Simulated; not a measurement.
Cost and result for the atomization energy of `N#[C][Ge]([F])([F])[Cl]` (6 atoms, 5 bonds).

```xyz
6

N     2.061   -1.200    0.865
C     1.116   -0.654    0.502
Ge   -0.431    0.244   -0.134
F    -0.549    1.743    0.663
F    -1.801   -0.663    0.309
Cl   -0.395    0.530   -2.204
```

Charge 0, multiplicity 1. Correlated methods include outer-core shells of Ge, which these sets cover unevenly. Scalar relativity is left out up to krypton. The geometry is a stationary point of PBE0-D4/def2-TZVP. Program: an electronic-structure code. All runs use 4 threads of a server CPU on a shared host. Times are those of one run each, without the atoms' runs, and a repeat can differ threefold. Electronic energies, without spin–orbit coupling; frozen cores. CCSD(T)/CBS adds CCSD(T) − MP2 in def2-TZVPP to the MP2 limit, and its time is that of the two runs behind it. T1 = 0.013. With those shells the extrapolation isn't a true limit. B3LYP takes the VWN-RPA correlation (the form of Gaussian; ORCA's B3LYP/G). HSE06 is the plane-wave form, built on full-range PBE exchange.

CCSD(T)/CBS is a level of theory with its own doubt, some kJ/mol a heavy atom from the limit and from the frozen cores, so smaller differences don't rank the functionals.

```csv
level,functions,wall time
LDA (SPW92)/def2-TZVPP,214,1.1 s
PBE-D4/def2-TZVPP (with forces),214,2.2 s
PBE0-D4/def2-TZVPP,214,3.1 s
RPA@PBE/def2-TZVPP,214,4.4 s
B3LYP-D4/def2-TZVPP (with forces),214,4.4 s
r2SCANh-D4/def2-TZVPP,214,5 s
CAM-B3LYP-D4/def2-TZVPP,214,5 s
HSE06-D4/def2-TZVPP,214,5.5 s
CCSD(T)/def2-SVP,106,8 s
ωB97M-V/def2-TZVPP (with forces),214,12 s
MP2/def2-QZVPP,387,19 s
CCSD(T)/def2-TZVPP,214,2.9 min
CCSD(T)/CBS(def2),–,3.2 min
```

Task: What atomization energy does each give, and how far from CCSD(T)/CBS? (Best estimate.)

Result: Computed: 
```csv
level,atomization (kcal/mol),difference from CCSD(T)/CBS,per bond
LDA (SPW92)/def2-TZVPP,695.9,108.9,21.8
PBE-D4/def2-TZVPP (with forces),610.7,23.7,4.7
PBE0-D4/def2-TZVPP,582.9,-4.1,-0.8
RPA@PBE/def2-TZVPP,528.9,-58.1,-11.6
B3LYP-D4/def2-TZVPP (with forces),577.8,-9.2,-1.8
r2SCANh-D4/def2-TZVPP,576.4,-10.6,-2.1
CAM-B3LYP-D4/def2-TZVPP,583.1,-3.9,-0.8
HSE06-D4/def2-TZVPP,583.4,-3.6,-0.7
CCSD(T)/def2-SVP,543.0,-44.0,-8.8
ωB97M-V/def2-TZVPP (with forces),585.6,-1.4,-0.3
MP2/def2-QZVPP,615.6,28.6,5.7
CCSD(T)/def2-TZVPP,570.3,-16.7,-3.3
CCSD(T)/CBS(def2),587.0,0.0,0.0
```

From BLYP to BHLYP (50 % exact exchange), in def2-TZVPP and without D4, the atomization energy moves by −42.5 kcal/mol: exact exchange takes away binding that semilocal exchange gives to molecules. Leaving LDA and LC-ωPBE aside and taking each functional with its dispersion term where it has one, the values, not all of them listed here, spread over 66.7 kcal/mol, from BHLYP-D4 to PBE-D4. LDA lies +89.2 kcal/mol from PBE without D4, its usual overbinding. At CCSD(T), def2-SVP lies −44.0 kcal/mol from the extrapolated value and def2-TZVPP −16.7 kcal/mol: correlation converges slowly with the basis, and small sets miss more of it in the bonded molecule than in its fragments.

For some Ge, Se and Sn compounds the MP2-based and the directly extrapolated limit differ by 10 to 25 kJ/mol.

Hardware used for the timed runs behind this: 2 to 4 threads of Intel Xeon 6975P-C (where recorded). Some machines were shared, and the program was a development build.
